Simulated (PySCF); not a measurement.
# Working out the ionisation energy of Rn⁺

Rn⁺ [Xe] 4f14 5d10 6s2 6p5 (2P) → Rn²⁺ [Xe] 4f14 5d10 6s2 6p4 (3P). Calculation: PySCF 2.14, in cc-pVDZ-PP with ECP60MDF; a scalar-relativistic core potential. Frozen: 5s2 5p6 5d10. Energies in hartree (1 hartree = 27.21139 eV):

```csv
part,Rn⁺ (lower),Rn²⁺ (upper)
UHF,-287.137865,-286.442671
CCSD correlation,-0.075178,-0.058248
(T),-0.000523,-0.000419
```

What does Hartree-Fock give?

(-286.442671) − (-287.137865) = 0.695194 hartree = 18.917 eV.

What do CCSD and CCSD(T) give?

The CCSD correlation energies differ by 0.016930 hartree = 0.461 eV and the triples by 0.000104 hartree = 0.003 eV, so CCSD gives 19.378 eV and CCSD(T) 19.381 eV.

Reference: 18.99 ± 0.06 eV (theoretical estimate listed by NIST; NIST Atomic Spectra Database, ionization energies), between the lowest levels; spin-orbit coupling is absent from the calculation.

A double-zeta basis recovers only part of the correlation energy.

What remains against the reference includes basis incompleteness, the frozen core and higher excitations.

Of two of the runs behind this (PySCF), the shorter took 0.14 s of wall time and the longer 0.16 s, on one thread of AMD EPYC 7R43. The hosts were shared, so the times are rough. Work shared with other runs, such as the integrals, isn't counted.
